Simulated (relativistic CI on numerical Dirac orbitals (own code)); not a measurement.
## Forbidden transitions in Md⁴⁵⁺

Calculated at this level of theory: Dirac-Coulomb-Breit CI, KLI orbitals optimised for each configuration, a model potential for QED, unscaled Slater integrals (own radial code, finite nucleus).

CI space (outside the closed core [Ar] 3d10): 4s2 4p6 4d10 4f10, 4s2 4p6 4d9 4f11, 4s2 4p6 4d10 4f9 5s, 4s2 4p6 4d8 4f12, 4s2 4p6 4d10 4f8 5s2, 4s2 4p5 4d10 4f11, 4s2 4p4 4d10 4f12, 4s 4p6 4d10 4f11, 4s2 4p5 4d9 4f12, 4p6 4d10 4f12, 4s 4p6 4d9 4f12. Levels of other configurations are missing.

| λ vac (Å) | Lower | Upper | Type | A (s⁻¹) | log gf |
| --- | --- | --- | --- | --- | --- |
| 402.47 | 4s2 4p6 4d10 4f10 5I_8 [1] | 4s2 4p6 4d10 4f10 3I_7 [19] | M1 | 1.19e+04 | -5.36 |
| 423.10 | 4s2 4p6 4d10 4f10 3G_5 [2] | 4s2 4p6 4d10 4f10 3H_4 [26] | M1 | 6.02e+03 | -5.84 |
| 435.45 | 4s2 4p6 4d10 4f10 5I_8 [1] | 4s2 4p6 4d10 4f10 3L_9 [16] | M1 | 1.26e+04 | -5.17 |
| 444.61 | 4s2 4p6 4d10 4f10 3G_5 [2] | 4s2 4p6 4d10 4f10 3G_5 [24] | M1 | 2.67e+04 | -5.06 |
| 456.11 | 4s2 4p6 4d10 4f10 3G_5 [2] | 4s2 4p6 4d10 4f10 1I_6 [23] | M1 | 4.73e+03 | -5.72 |
| 496.28 | 4s2 4p6 4d10 4f10 3H_6 [4] | 4s2 4p6 4d10 4f10 3H_6 [27] | M1 | 5.11e+04 | -4.61 |
| 518.04 | 4s2 4p6 4d10 4f10 5I_8 [1] | 4s2 4p6 4d10 4f10 5I_8 [9] | M1 | 9.72e+04 | -4.18 |
| 547.27 | 4s2 4p6 4d10 4f10 3H_6 [4] | 4s2 4p6 4d10 4f10 1I_6 [23] | M1 | 9.17e+03 | -5.27 |
| 554.09 | 4s2 4p6 4d10 4f10 3F_4 [5] | 4s2 4p6 4d10 4f10 5D_3 [25] | M1 | 1.19e+04 | -5.42 |
| 562.02 | 4s2 4p6 4d10 4f10 3F_4 [6] | 4s2 4p6 4d10 4f10 3H_4 [26] | M1 | 2.32e+04 | -5.01 |
| 574.02 | 4s2 4p6 4d10 4f10 3F_4 [5] | 4s2 4p6 4d10 4f10 3G_5 [24] | M1 | 7.44e+03 | -5.39 |
| 578.82 | 4s2 4p6 4d10 4f10 3F_4 [6] | 4s2 4p6 4d10 4f10 5D_3 [25] | M1 | 5.18e+04 | -4.74 |
| 603.80 | 4s2 4p6 4d10 4f10 3D_2 [3] | 4s2 4p6 4d10 4f10 5S_2 [15] | M1 | 7.87e+04 | -4.67 |
| 605.96 | 4s2 4p6 4d10 4f10 3G_5 [2] | 4s2 4p6 4d10 4f10 5G_6 [12] | M1 | 2.64e+04 | -4.72 |
| 613.71 | 4s2 4p6 4d10 4f10 3D_2 [3] | 4s2 4p6 4d10 4f10 3D_1 [14] | M1 | 9.74e+04 | -4.78 |
| 615.80 | 4s2 4p6 4d10 4f10 3D_2 [3] | 4s2 4p6 4d10 4f10 5F_3 [13] | M1 | 4.85e+04 | -4.71 |
| 623.09 | 4s2 4p6 4d10 4f10 5I_8 [1] | 4s2 4p6 4d10 4f10 5I_7 [8] | M1 | 1.43e+05 | -3.90 |
| 624.35 | 4s2 4p6 4d10 4f10 3G_5 [2] | 4s2 4p6 4d10 4f10 3G_4 [11] | M1 | 1.14e+05 | -4.22 |
| 637.24 | 4s2 4p6 4d10 4f10 3H_6 [4] | 4s2 4p6 4d10 4f10 3I_7 [19] | M1 | 5.46e+03 | -5.30 |
| 637.53 | 4s2 4p6 4d10 4f10 3G_5 [2] | 4s2 4p6 4d10 4f10 5F_5 [10] | M1 | 5.36e+04 | -4.44 |
| 656.17 | 4s2 4p6 4d10 4f10 3H_6 [4] | 4s2 4p6 4d10 4f10 5G_5 [18] | M1 | 5.90e+04 | -4.38 |
| 656.43 | 4s2 4p6 4d10 4f10 3F_4 [5] | 4s2 4p6 4d10 4f10 3F_3 [21] | M1 | 6.67e+04 | -4.52 |
| 690.55 | 4s2 4p6 4d10 4f10 3F_4 [6] | 4s2 4p6 4d10 4f10 5D_4 [22] | M1 | 5.22e+04 | -4.47 |
| 691.43 | 4s2 4p6 4d10 4f10 3F_4 [6] | 4s2 4p6 4d10 4f10 3F_3 [21] | M1 | 2.51e+04 | -4.90 |
| 723.52 | 4s2 4p6 4d10 4f10 3F_4 [5] | 4s2 4p6 4d10 4f10 5G_5 [18] | M1 | 1.67e+04 | -4.84 |
| 764.23 | 4s2 4p6 4d10 4f10 1D_2 [7] | 4s2 4p6 4d10 4f10 5D_3 [25] | M1 | 1.76e+04 | -4.97 |
| 766.27 | 4s2 4p6 4d10 4f10 3F_4 [6] | 4s2 4p6 4d10 4f10 5G_5 [18] | M1 | 1.00e+04 | -5.01 |
| 778.17 | 4s2 4p6 4d10 4f10 3H_6 [4] | 4s2 4p6 4d10 4f10 5G_6 [12] | M1 | 1.53e+04 | -4.74 |
| 831.01 | 4s2 4p6 4d10 4f10 3H_6 [4] | 4s2 4p6 4d10 4f10 5F_5 [10] | M1 | 2.54e+04 | -4.54 |
| 834.03 | 4s2 4p6 4d10 4f10 3F_4 [5] | 4s2 4p6 4d10 4f10 5F_3 [13] | M1 | 2.18e+04 | -4.80 |

Terms are leading LS components. Brackets give the number of a level in order of energy, since labels repeat. The list gives strong lines, with weight on those to low levels, among the lowest 200 of 2989 levels, so that lines to higher ones, which can be the strongest, are missing. Levels whose partners in the same complex of configurations lie outside the list can be far off, and so can their lines. Rates are taken at the computed energies, electric ones in the length gauge.

At this charge energies of transitions that change n are usually good to better than 1 %, and those within a shell (Δn = 0) to a few per cent.

LS names give the leading component of a level, which can be under half, so a name can repeat, a term be missing and a line seem to break the LS rules.

The calculation behind this took 1.8 s of wall time on one thread (processor not recorded).
